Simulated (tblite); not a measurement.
Species: C₆H₈N (doublet state).
Geometry (GFN2-xTB, Å), atoms numbered from 1 in this order:
```
atom  x, y, z in Å
C1     2.430   -1.478   -0.113
C2     1.431   -0.658   -0.058
C3     0.430    0.172    0.032
C4     0.444    1.216    1.094
N5    -0.496    1.908    1.468
C6    -0.766    0.152   -0.884
C7    -2.069    0.175   -0.099
H8     2.440   -2.401    0.446
H9     3.291   -1.282   -0.732
H10    1.435    1.316    1.558
H11   -0.721    1.037   -1.526
H12   -0.709   -0.735   -1.519
H13   -2.190   -0.736    0.484
H14   -2.032    1.028    0.591
H15   -2.921    0.294   -0.764
```

Calculated harmonic vibrations of the isolated species, GFN2-xTB (tblite), most abundant isotopes, no scaling. Against measured fundamentals such values can be off by several per cent, at times by over 20. One conformer, not necessarily the lowest. Open shells enter through the occupations alone, without spin polarisation, and single modes of such species can be off by tens of per cent.

Harmonic wavenumbers (cm⁻¹): 78.1, 114.3, 148.0, 226.6, 245.4, 292.8, 348.0, 439.7, 514.8, 530.6, 563.3, 752.5, 807.2, 821.6, 851.3, 949.5, 981.8, 1066.7, 1089.5, 1124.2, 1181.1, 1224.4, 1282.6, 1316.6, 1391.6, 1431.5, 1457.3, 1470.8, 1479.8, 1754.5, 2053.3, 2795.0, 2887.9, 2945.7, 2969.4, 3034.1, 3041.3, 3068.3, 3074.5.

A = 4252, B = 1945, C = 1430 MHz; mass 94.066 u (most abundant isotopes); point group C1, symmetry number 1; spin multiplicity 2.

Question: What is the zero-point energy?

Answer: Half the sum of the wavenumbers: 25903 cm⁻¹ = 309.87 kJ/mol.

Question: Entropy at 298.15 K, 1 bar (ideal gas, RRHO, classical rotation)?

Answer: Translation 165.53, rotation 115.89, vibration 84.19, spin (R ln 2) 5.76: S = 371.4 J/(mol K).

Question: And Cp and H(298.15 K) − H(0)?

Answer: Cp = 129.43 J/(mol K), of which vibrations give 96.17 (their classical limit is 39 R = 324.3); H(298.15 K) − H(0) = 24.00 kJ/mol without the zero-point energy, 14.09 from vibrations.

Question: Blend soft modes into free rotors: weight 1/[1 + (100 cm⁻¹/ν̃)⁴] for the oscillator and the rest for a rotor with moment μB/(μ + B), μ = h/(8π²ν), B = 10⁻⁴⁴ kg m². What vibrational entropy results?

Answer: 80.83 J/(mol K) in place of 84.19, which changes −T·S at 298.15 K by +1.00 kJ/mol.

Question: Which modes carry the vibrational entropy at 298.15 K?

Answer: 78.1 cm⁻¹: 16.48; 114.3 cm⁻¹: 13.37; 148.0 cm⁻¹: 11.29; 226.6 cm⁻¹: 7.97; 245.4 cm⁻¹: 7.38; 292.8 cm⁻¹: 6.10 J/(mol K); the other 33 give 21.61 together.

Question: How do the functions run with temperature in this model?

Answer: 
```csv
T (K),S (J/(mol K)),Cp (J/(mol K)),H − H(0) (kJ/mol),G − H(0) (kJ/mol),ln q(vib)
50,233.1,45.7,1.86,-9.80,0.17
100,270.9,65.1,4.64,-22.45,0.83
373.15,402.9,152.5,34.58,-115.77,5.88
500,452.5,186.7,56.17,-170.07,8.30
750,538.2,235.8,109.42,-294.22,12.95
1000,610.8,268.5,172.72,-438.08,17.31
```

q(vib) and H(0) count from the zero-point level.

Question: What must be added to the electronic energy to get the Gibbs energy at 298.15 K and 1 bar?

Answer: ZPE + [H(298.15 K) − H(0)] − T·S = 309.87 + 24.00 − 110.72 = 223.15 kJ/mol.

Hindered rotation and anharmonicity are outside this model. Other conformers, if any are populated, would add a mixing term that is left out. The structure is chiral; the term R ln 2 for an equal mix with its mirror image is left out.

The run took 0.29 s of wall time on one thread, Arm Neoverse V2 (aarch64) (shared host). This covers the Hessian and the dipole derivatives.
